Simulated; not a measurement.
Coulomb parameter of the 6d shell of the hassium ion Hs3+ in the model configuration [Rn] 5f14 6d4 7s1, as a second difference U = [E(n + 0.5) + E(n - 0.5) - 2 E(n)] / (0.5)^2 with all orbitals relaxed. "Bare": the charge of the atom changes with n. "Screened": the 7s shell takes up the change at fixed total charge, which measures U(6d,6d) + U(7s,7s) - 2 U(6d,7s). Method: scalar-relativistic Kohn-Sham, LDA (Slater exchange, Perdew-Wang correlation), spin-unpolarised, spherical densities, point nucleus; computed with a radial shooting solver on a logarithmic mesh with Libxc functionals. Estimate both.

Answer. U(bare) = 11.479 eV, U(screened by 7s) = 0.502 eV, against the Slater integral F0(6d,6d) = 13.596 eV with frozen orbitals.

Run times: 5 timed runs behind this took 0.21 s of wall time each, on one thread (processor not recorded).
